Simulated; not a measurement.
Start from `BC[SiH2]F` and change one atom or group to get `F[SiH2][CH2][SnH2][F]`.

PBE0-D4/def2-TZVP geometries, multiplicity 1. Each molecule was computed in one conformer, which needn't be the lowest.

Elements past krypton have def2 core potentials.

```csv
property,`BC[SiH2]F`
HOMO–LUMO gap (PBE/def2-TZVPP) / eV,5.19
HOMO–LUMO gap (PBE0/def2-TZVPP) / eV,7.58
HOMO energy (PBE0/def2-TZVPP) / eV,-9.27
LUMO energy (PBE0/def2-TZVPP) / eV,-1.68
LUMO energy (B3LYP/def2-TZVPP) / eV,-1.90
HOMO–LUMO gap (ωB97M-V/def2-TZVPP) / eV,11.73
```

**Question.** Give the same properties after the change, and the shifts. (Best estimate.)

**Answer.** Computed: 
```
                               property  `F[SiH2][CH2][SnH2][F]`  shift
    HOMO–LUMO gap (PBE/def2-TZVPP) / eV                     5.89   0.70
   HOMO–LUMO gap (PBE0/def2-TZVPP) / eV                     7.98   0.40
     HOMO energy (PBE0/def2-TZVPP) / eV                    -8.82   0.45
     LUMO energy (PBE0/def2-TZVPP) / eV                    -0.84   0.84
    LUMO energy (B3LYP/def2-TZVPP) / eV                    -1.08   0.82
HOMO–LUMO gap (ωB97M-V/def2-TZVPP) / eV                    11.66  -0.07
```

With PBE0 the HOMO rises by 0.45 eV and the LUMO rises by 0.84 eV, so the gap widens by about 0.39 eV. PBE moves the HOMO by 0.34 eV and ωB97M-V by 0.53 eV.

B3LYP here is the variant with VWN-RPA as its local correlation; programs differ in this.

Positive LUMOs are unbound, so they and the gaps depend on the basis.

Wall times of runs on species here (10 to 11 atoms): PBE0-D4/def2-TZVPP single point (2 runs), 3 to 6 s each on 2 threads; B97M-V/def2-TZVPP single point, 11 s on 2 threads; PBE0-D4/def2-TZVP relaxation (2 runs), 22 to 38 s each on 2 threads, plus one NVIDIA H100 GPU for one of the runs; PBE0-D4/def2-TZVP vibrational analysis, 1.7 min on 2 threads. They ran on AMD EPYC 7R13 or Arm Neoverse V2. The hosts and some GPUs were shared, and the program was a development build.
